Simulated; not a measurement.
A set of 12 reactions (redistribution), with CCSD(T)/CBS values in kJ/mol:

```tsv
reaction	ΔE
`[F][Ge]([F])([Cl])[SeH]` + `[CH3][GeH]([OH])[F]` → `[CH3][GeH]([OH])[SeH]` + `[F][Ge]([F])([F])[Cl]`	17.9
`CC(C)OB(N)N` + `SBCl` → `NBN` + `CC(C)OB(S)Cl`	-28.6
`C[B]([GeH3])[SeH]` + `C[SiH2]C(=O)O` → `O=C(O)[SiH2][SeH]` + `C[B](C)[GeH3]`	34.4
`[F][InH][SeH]` + `[Cl][Hf]([Cl])([Cl])[Cl]` → `[Cl][Hf]([Cl])([Cl])[SeH]` + `[F][InH][Cl]`	58.4
`OB(Br)Br` + `F[SiH2]C[SiH3]` → `BrBBr` + `O[SiH](F)C[SiH3]`	11.0
`[CH3][Al]([NH2])[AlH2]` + `N[SiH2]NCO` → `[CH3][Al]([NH2])[OH]` + `N[SiH2]N[CH2][AlH2]`	-174.4
`C[O][Sn]([Cl])([Cl])[SeH]` + `[OH][GaH][F]` → `[F][GaH][SeH]` + `C[O][Sn]([OH])([Cl])[Cl]`	16.4
`B[SiH2][SbH][CH3]` + `O/C=C/[SiH3]` → `[CH3][SbH][SiH3]` + `B[SiH2]/C=C/O`	59.7
`[OH][Y]([OH])[Cl]` + `C#[C][Zr]([F])([Cl])[Cl]` → `[OH][Y]([Cl])[Cl]` + `C#[C][Zr]([OH])([F])[Cl]`	-34.0
`C[O][Ti]([F])([Cl])[SeH]` + `O=C=NBF` → `C[O][Ti]([F])([F])[SeH]` + `O=C=NBCl`	48.4
`O[SiH2][GaH][SiH3]` + `B[SiH]([SiH3])Cl` → `O[SiH2][SiH]([SiH3])Cl` + `[BH2][GaH][SiH3]`	1.2
`O=C[SiH](Cl)O[SiH3]` + `CC[CH2][ZnH]` → `CC[SiH](Cl)O[SiH3]` + `O=C[CH2][ZnH]`	-84.6
```

Isolated molecules relaxed with PBE0-D4/def2-TZVP; ΔE leaves out vibrations. CCSD(T)/CBS is the MP2 limit (def2-TZVPP, def2-QZVPP) plus CCSD(T) − MP2 in def2-TZVPP, frozen cores. This one scheme is used for every species. Double bonds are as drawn, so ΔE can hold a change between cis and trans. DFT in def2-TZVPP. B3LYP here is the variant with VWN-RPA as its local correlation; programs differ in this. Elements past krypton have def2 core potentials. For Br, Ga, Ge, Hf, In, Sb, Se, Sn, Ti, Y, Zr outer-core shells are correlated without core-valence functions, which leaves a few kJ/mol of doubt a bond. Scalar relativity is left out up to krypton. Each species was taken in one conformer, which may not be the lowest. Close contacts that the SMILES don't draw, and that count in the energies: H···B 1.38 Å in `B[SiH2][SbH][CH3]`.

Give the mean, mean absolute and largest difference (level minus CCSD(T)/CBS, kJ/mol) for: r2SCAN-D4, PBE0-D4, B3LYP-D4, ωB97X-V, ωB97M-V, PBE, PBE0, B3LYP, MP2/def2-TZVPP, CCSD/def2-TZVPP, CCSD(T)/def2-TZVPP, SCS-MP2/def2-QZVPP, HF/CBS(def2), CCSD/CBS(def2). (Best estimate.)

The program gave:
```tsv
level	mean	mean absolute	largest
r2SCAN-D4	-1.4	3.7	-9.3
PBE0-D4	0.0	5.3	18.7
B3LYP-D4	0.1	3.3	5.6
ωB97X-V	-1.7	4.9	-13.0
ωB97M-V	-2.3	4.3	-10.2
PBE	1.2	6.9	24.8
PBE0	0.0	5.9	20.2
B3LYP	-0.1	4.1	-7.1
MP2/def2-TZVPP	-1.1	4.5	-11.5
CCSD/def2-TZVPP	-0.8	2.9	5.8
CCSD(T)/def2-TZVPP	0.1	2.7	7.0
SCS-MP2/def2-QZVPP	-0.9	2.3	-9.7
HF/CBS(def2)	-3.4	6.3	-14.3
CCSD/CBS(def2)	-0.9	1.4	-3.5
```

The largest T1 diagnostic in the set is 0.023, for `C[O][Ti]([F])([Cl])[SeH]` (customary mark 0.02).

CCSD(T)/CBS is a level of theory with its own doubt, and the functionals carry their triple-zeta basis error, so these figures describe this set and don't rank the functionals.

Wall-clock times of runs on species here (4 to 18 atoms): PBE0-D4/def2-TZVPP single point (48 runs), 1 to 10 s each on 2 to 4 threads, plus one NVIDIA H100 GPU for 7 of the runs; wB97X-V/def2-TZVPP single point (48 runs), 2.3 to 17 s each on 2 to 4 threads, plus one NVIDIA H100 GPU for 7 of the runs; MP2/def2-QZVPP single point (42 runs), 3.3 to 50 s each on 2 to 4 threads, plus one NVIDIA H100 GPU for 7 of the runs; PBE0-D4/def2-TZVP vibrational analysis (30 runs), 14 s to 5.3 min each on 2 to 4 threads, plus one NVIDIA H100 GPU for one of the runs. They ran on various AMD EPYC, Arm Neoverse and Intel Xeon processors (where recorded). Some hosts and some GPUs were shared, so the times are rough. The program was a development build.
